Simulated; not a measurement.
System: HOSe, charge 0, doublet. HOSe (SMILES O[Se], doublet), with the hydrogen on oxygen.
B3LYP-D3(BJ)/def2-TZVP minimum from the program:
```
O
H 1 0.9669
Se 1 1.7923 2 107.79
```
Charge 0, spin multiplicity 2.

Wanted: atomisation energy (electronic, to ground-state atoms), in kcal/mol. Radicals and triplets start from unrestricted determinants; spin-orbit coupling is neglected. Correlated methods leave the cores frozen (noble-gas shells, and filled d and f shells in the p block). No relativity. CBS(X,Y): correlation extrapolated as X^-3, Hartree-Fock from the larger set (Q,5: extrapolated as (X+1)exp(-9√X)). A bracket is a step between two methods taken in the basis named. Double hybrids freeze cores in their MP2 part. For partners of very few electrons the exact lower level stands in for a higher one.

CCSD(T)/CBS(cc-pVQZ,cc-pV5Z) + [CCSDT(Q) - CCSD(T)]/cc-pVTZ + [CCSDTQ - CCSDT(Q)]/cc-pVDZ gives 178.2 kcal/mol.

**Question.** How far off this value is PBE/def2-TZVPD, in which direction, and which of these levels come nearer: r2SCAN/def2-TZVPD, B2PLYP/def2-TZVPD, CCSD(T)/CBS(cc-pVQZ,cc-pV5Z)?

**Answer.** PBE gives 188.0 kcal/mol, 9.8 kcal/mol above it. Differences of the others: r2SCAN/def2-TZVPD 0.6; B2PLYP/def2-TZVPD -3.4; CCSD(T)/CBS(cc-pVQZ,cc-pV5Z) -0.3 kcal/mol. Nearer than PBE: r2SCAN/def2-TZVPD, B2PLYP/def2-TZVPD, CCSD(T)/CBS(cc-pVQZ,cc-pV5Z).
